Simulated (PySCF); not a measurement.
Isomers of C4H13NSn, mass 195.007 u with the commonest isotopes. The calculation used PBE0-D3(BJ)/def2-SVP geometry optimisation, gas phase, def2 core potentials past Kr in PySCF. One conformer each, none proved a minimum here; rigid rotors. Atoms past krypton carry def2 core potentials.

**Question.** Order these by rotational constant C, largest first.
A. SnH2Me(NHiPr) (`[H][Sn]([H])([CH3])[NH]C(C)C`)
B. `C[NH][Sn]([CH3])([CH3])[CH3]` (SnMe3(NHMe))
C. SnH3(NEt2) (`[H][Sn]([H])([H])[N](CC)CC`)
D. SnHMe2(NHEt) (`[H][Sn]([CH3])([CH3])[NH]CC`)
E. `C(C)(C)([NH][SnH3])C` (SnH3(NHtBu))
F. `CC[N](C)[SnH2][CH3]` (SnH2Me(NMeEt))

**Answer.** B (1516 MHz), D (1052 MHz), F (990.3 MHz), A (956.7 MHz), E (898.8 MHz), C (874.2 MHz).

**Question.** Order these by rotational constant A, smallest first.
A. `[H][Sn]([H])([CH3])[N](C)CC` (SnH2Me(NMeEt))
B. `[H][Sn]([H])([CH3])[NH]C(C)C` (SnH2Me(NHiPr))
C. SnHMe2(NHEt) (`[SnH]([NH]CC)([CH3])[CH3]`)
D. `[H][Sn]([H])([H])[N](CC)CC` (SnH3(NEt2))
E. SnMe3(NHMe), `[CH3][Sn]([NH]C)([CH3])[CH3]`

**Answer.** E (2362 MHz), D (2523 MHz), C (3360 MHz), A (3577 MHz), B (4200 MHz).

**Question.** Order these by out-of-plane moment Σ m c² = (Ia + Ib − Ic)/2, smallest first.
A. SnMe3(NHMe) (`[CH3][Sn]([CH3])([CH3])[NH]C`)
B. `[H][Sn]([H])([H])[N](CC)CC` (SnH3(NEt2))
C. SnH2Me(NHiPr) (`[H][Sn]([H])([CH3])[NH]C(C)C`)
D. `[H][Sn]([CH3])([CH3])[NH]CC` (SnHMe2(NHEt))
E. SnH3(NHtBu), `[H][Sn]([H])([H])[NH]C(C)(C)C`
F. `CC[N](C)[SnH2][CH3]` (SnH2Me(NMeEt))

**Answer.** F (26.02 u·Å²), B (27.08 u·Å²), C (40.72 u·Å²), D (44.14 u·Å²), E (59.57 u·Å²), A (105.41 u·Å²).

```
                       SMILES  point group  Ia (u·Å²)  Ib (u·Å²)  Ic (u·Å²)      κ  μa (D)  μb (D)  μc (D)
 C[NH][Sn]([CH3])([CH3])[CH3]            –     213.93     330.20     333.30  -0.97    0.59    0.37    0.59
   [H][Sn]([H])([H])[N](CC)CC           C1     200.27     432.02     578.13  -0.64    0.08    0.17    0.25
  [H][Sn]([CH3])([CH3])[NH]CC           C1     150.43     418.30     480.45  -0.86    0.33    0.09    0.16
 [H][Sn]([H])([CH3])[NH]C(C)C           C1     120.33     489.36     528.25  -0.95    0.21    0.82    0.23
[H][Sn]([H])([H])[NH]C(C)(C)C           C1     119.37     562.04     562.28  -1.00    0.40    0.09    0.61
  [H][Sn]([H])([CH3])[N](C)CC           C1     141.28     421.11     510.35  -0.84    0.48    0.33    0.23
```

Timing: 6 timed runs behind this (PBE0-D3(BJ)/def2-SVP geometry optimisation; inputs of 19 atoms) needed 3.5 to 5.6 min of wall time each (median 4.5 min), on one thread of AMD EPYC or Intel Xeon at 2.5 GHz. The hosts were shared with other jobs, which can slow a run.
